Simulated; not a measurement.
CH$_{6}$ClGaSi, SMILES `[CH3][Ga]([SiH3])[Cl]`. Charge 0, multiplicity 1. Correlated methods include outer-core shells of Ga, which these sets cover unevenly. Scalar relativity is left out up to krypton.

```
atom   x (Å)   y (Å)   z (Å)
  C1   0.995  -1.551  -0.761
 Ga2  -0.210  -0.011  -0.623
 Si3  -0.730   1.431   1.235
 Cl4  -1.256   0.480  -2.459
  H5   0.686  -2.332  -0.062
  H6   2.013  -1.257  -0.495
  H7   0.990  -1.955  -1.774
  H8  -1.716   2.476   0.859
  H9   0.513   2.092   1.723
 H10  -1.283   0.626   2.359
```

Give the diagnostics of a CCSD(T)/def2-TZVPP run (frozen core). (Best estimate.)

The calculation gave: T1 = 0.0119, largest single amplitude 0.020, largest double 0.030, (T) share of the correlation energy 3.9 %, 9 CCSD cycles. The RHF solution is stable towards an unrestricted one. T1 lies under the customary mark of 0.02 for closed shells.
